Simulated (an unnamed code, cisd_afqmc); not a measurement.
System: NCO, charge 0, doublet. NCO (SMILES C([O])#N, doublet).
B3LYP-D3(BJ)/def2-TZVP minimum from the unnamed code:
```xyz
3

O      0.0000     0.0000    -1.1348
C      0.0000     0.0000     0.0405
N      0.0000     0.0000     1.2622
```
Charge 0, spin multiplicity 2.

Atomisation energy term by term, kcal/mol (programs: unnamed code, cisd_afqmc). Radicals and triplets start from unrestricted determinants; spin-orbit coupling is neglected. Cores are frozen in correlated methods. Rows without X2C or -DK are non-relativistic. AFQMC is phaseless with a CISD trial state; ± is one standard error, without the phaseless bias. Outlying blocks are dropped, and bars are widened where a walk drifts. Over all cases where full CI ran beside it in this data, AFQMC minus full CI had a median of +0.1 mEh and passed +0.4 mEh in a tenth of the cases. CBS(X,Y): correlation extrapolated as X^-3, Hartree-Fock from the larger set (Q,5: extrapolated as (X+1)exp(-9√X)). A bracket is a step between two methods taken in the basis named. '+ core + X2C': CCSD(T) terms for core correlation (cc-pwCVTZ) and scalar relativity (cc-pVTZ-DK). The UHF reference of CNO (N#C[O], doublet) is spin-contaminated (<S^2> up to 0.10 over the pure value in the sets run).

| term | basis | kcal/mol |
|---|---|---|
| Hartree-Fock | CBS(cc-pVQZ,cc-pV5Z) | 181.00 |
| CCSD correlation | CBS(cc-pVQZ,cc-pV5Z) | 121.03 |
| (T) | CBS(cc-pVQZ,cc-pV5Z) | 13.07 |
| CCSDT(Q) - CCSD(T) | cc-pVTZ | 1.12 |
| core correlation | cc-pwCVTZ | 1.78 |
| scalar relativity | X2C, cc-pVTZ-DK | -0.38 |
| minus zero-point energy | B3LYP-D3(BJ)/def2-TZVP, harmonic | -6.28 |
| sum: D0 |  | 311.3 |

The step beyond CCSD(T) by other levels: AFQMC/CISD in cc-pVDZ 0.84 ± 0.27; CCSDT(Q) in cc-pVDZ 1.60 kcal/mol.
